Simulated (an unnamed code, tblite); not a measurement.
Removing and adding an electron: HfCp2(OH)2 (C₁₀H₁₂HfO₂). Charge 0, multiplicity 1. Geometry: PBE-D4/def2-SVP. The unnamed code, gas phase; energy differences of separate SCF runs; the oxidised species was run as a doublet alone; the reduced species was run as a doublet alone.

| atom | x (Å) | y (Å) | z (Å) |
| --- | --- | --- | --- |
| Hf1 | 0.234 | 0.220 | -0.416 |
| C2 | -1.973 | 0.294 | 0.879 |
| C3 | -2.268 | 0.763 | -0.431 |
| C4 | -1.593 | 2.007 | -0.617 |
| C5 | -0.887 | 2.308 | 0.582 |
| C6 | -1.106 | 1.245 | 1.505 |
| H7 | -2.350 | -0.630 | 1.334 |
| H8 | -2.878 | 0.248 | -1.182 |
| H9 | -1.601 | 2.606 | -1.536 |
| H10 | -0.267 | 3.194 | 0.767 |
| H11 | -0.698 | 1.181 | 2.521 |
| C12 | 2.150 | -1.483 | -0.350 |
| C13 | 0.999 | -2.212 | -0.760 |
| C14 | 0.071 | -2.222 | 0.323 |
| C15 | 0.667 | -1.517 | 1.415 |
| C16 | 1.946 | -1.056 | 0.997 |
| H17 | 3.032 | -1.260 | -0.963 |
| H18 | 0.837 | -2.675 | -1.741 |
| H19 | -0.914 | -2.705 | 0.321 |
| H20 | 0.217 | -1.364 | 2.404 |
| H21 | 2.643 | -0.451 | 1.589 |
| O22 | -0.188 | 0.042 | -2.365 |
| H23 | 0.431 | -0.386 | -2.980 |
| O24 | 1.798 | 1.469 | -0.493 |
| H25 | 1.698 | 2.385 | -0.802 |

In the def2 sets Hf takes a core potential; there is no spin–orbit coupling. The xTB rows come from tblite.

| level | −HOMO (eV) | vertical IE (eV) | −LUMO (eV) | vertical EA (eV) | HOMO–LUMO gap (eV) | IE − EA (eV) | remarks |
| --- | --- | --- | --- | --- | --- | --- | --- |
| GFN2-xTB | 9.82 | 12.26 | 6.84 | 4.67 | 2.97 | 7.59 | – |
| PBE-D4/def2-SVP | 5.52 | 7.84 | 1.03 | -1.19 | 4.49 | 9.03 | HOMO above zero (-1 doublet) |

Question: Estimate the rows for GFN1-xTB, PBE0-D4/def2-SVP.

Answer: 
```
           level  −HOMO (eV)  vertical IE (eV)  −LUMO (eV)  vertical EA (eV)  HOMO–LUMO gap (eV)  IE − EA (eV)                       remarks
        GFN1-xTB       10.79             13.16        8.03              5.23                2.75          7.93                             –
PBE0-D4/def2-SVP        6.60              8.19        0.16             -1.32                6.44          9.51  HOMO above zero (-1 doublet)
```

Relaxing the oxidised species (PBE-D4/def2-SVP) changes its energy by -0.38 eV at PBE-D4/def2-SVP, so the adiabatic ionisation energy to this nearest minimum is 7.46 eV. At PBE0-D4/def2-SVP it is 7.69 eV.     A HOMO above zero means that the electron is unbound at that level or that self-interaction error raises the level; the energy of removing that electron tells which. Raw xTB energy differences between charge states are shifted by several eV; the methods need an empirical correction for them. Sets without diffuse functions give affinities that are too small. A negative affinity means that the extra electron isn't bound; its size then hangs on the basis.

Wall times with 25 atoms in the input: PBE-D4/def2-SVP single point in the unnamed code (4 runs), 2.1 to 10 s each on 4 threads; PBE0-D4/def2-SVP single point in the unnamed code (3 runs), 3.5 to 21 s each on 4 threads. They ran on AMD EPYC 9R45. The times give a sense of scale, and aren't a controlled comparison. The hosts were shared, and the unnamed code was a development build.
